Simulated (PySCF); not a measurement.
Isomers of C6H16N2, mass 116.131 u with the commonest isotopes. Theory: PBE0/pcSseg-1 in PySCF (dipole) on a GFN2-xTB geometry, gas phase. One conformer each, none proved a minimum here; rigid rotors.

**Question.** Order these by out-of-plane moment Σ m c² = (Ia + Ib − Ic)/2, smallest first.
A. `[CH3:1][CH2:2][N:3]([NH2:4])[C:5]([CH3:6])([CH3:7])[CH3:8]` with C1–C2–N3–N4 -71°, C2–N3–N4–H 78° and -41°
B. `[CH3:1][CH2:2][CH2:3][N:4]([CH3:5])[NH:6][CH2:7][CH3:8]` with C1–C2–C3–N4 67°, C2–C3–N4–C5 -168°, C3–N4–N6–C7 -149°, N4–N6–C7–C8 171°
C. `[CH3:1][N:2]([NH2:3])[CH2:4][C:5]([CH3:6])([CH3:7])[CH3:8]` with C1–N2–N3–H -69° and 50°, C1–N2–C4–C5 159°
D. `[CH3:1][NH:2][N:3]([CH3:4])[C:5]([CH3:6])([CH3:7])[CH3:8]` with C1–N2–N3–C4 88°

**Answer.** B (42.74 u·Å²), C (60.14 u·Å²), A (64.25 u·Å²), D (65.31 u·Å²).

**Question.** Order these by rotational constant A, largest first.
A. `[CH3:1][N:2]([NH2:3])[CH2:4][C:5]([CH3:6])([CH3:7])[CH3:8]` with C1–N2–N3–H -69° and 50°, C1–N2–C4–C5 159°
B. `[CH3:1][NH:2][N:3]([CH3:4])[C:5]([CH3:6])([CH3:7])[CH3:8]` with C1–N2–N3–C4 88°
C. `[CH3:1][CH2:2][CH2:3][N:4]([CH3:5])[NH:6][CH2:7][CH3:8]` with C1–C2–C3–N4 67°, C2–C3–N4–C5 -168°, C3–N4–N6–C7 -149°, N4–N6–C7–C8 171°
D. `[CH3:1][CH2:2][N:3]([NH2:4])[C:5]([CH3:6])([CH3:7])[CH3:8]` with C1–C2–N3–N4 -71°, C2–N3–N4–H 78° and -41°

**Answer.** A (3157 MHz), D (2894 MHz), B (2767 MHz), C (2445 MHz).

**Question.** Order these by dipole moment, largest first.
A. `[CH3:1][NH:2][N:3]([CH3:4])[C:5]([CH3:6])([CH3:7])[CH3:8]` with C1–N2–N3–C4 88°
B. `[CH3:1][CH2:2][CH2:3][N:4]([CH3:5])[NH:6][CH2:7][CH3:8]` with C1–C2–C3–N4 67°, C2–C3–N4–C5 -168°, C3–N4–N6–C7 -149°, N4–N6–C7–C8 171°
C. `[CH3:1][N:2]([NH2:3])[CH2:4][C:5]([CH3:6])([CH3:7])[CH3:8]` with C1–N2–N3–H -69° and 50°, C1–N2–C4–C5 159°

**Answer.** C (2.02 D), B (1.42 D), A (1.24 D).

```json
{"SMILES": "CN(N)CC(C)(C)C", "point group": "C1", "Ia (u·Å²)": "160.06", "Ib (u·Å²)": "382.69", "Ic (u·Å²)": "422.47", "κ": "-0.87", "μa (D)": "1.86", "μb (D)": "0.42", "μc (D)": "0.66"}
{"SMILES": "CCCN(C)NCC", "point group": "C1", "Ia (u·Å²)": "206.73", "Ib (u·Å²)": "391.83", "Ic (u·Å²)": "513.08", "κ": "-0.58", "μa (D)": "0.72", "μb (D)": "1.20", "μc (D)": "0.25"}
{"SMILES": "CCN(N)C(C)(C)C", "point group": "C1", "Ia (u·Å²)": "174.61", "Ib (u·Å²)": "347.93", "Ic (u·Å²)": "394.05", "κ": "-0.79", "μa (D)": "1.04", "μb (D)": "0.37", "μc (D)": "0.92"}
{"SMILES": "CNN(C)C(C)(C)C", "point group": "C1", "Ia (u·Å²)": "182.67", "Ib (u·Å²)": "325.23", "Ic (u·Å²)": "377.27", "κ": "-0.70", "μa (D)": "0.42", "μb (D)": "1.02", "μc (D)": "0.58"}
```

Timing: 4 timed runs behind this (PBE0/pcSseg-1 NMR shielding; inputs of 24 atoms) took 31 s to 2.6 min of wall time each, on one thread of Arm Neoverse V2 or Intel Xeon 6975P-C (where recorded). Some hosts were shared with other jobs, which can slow a run.
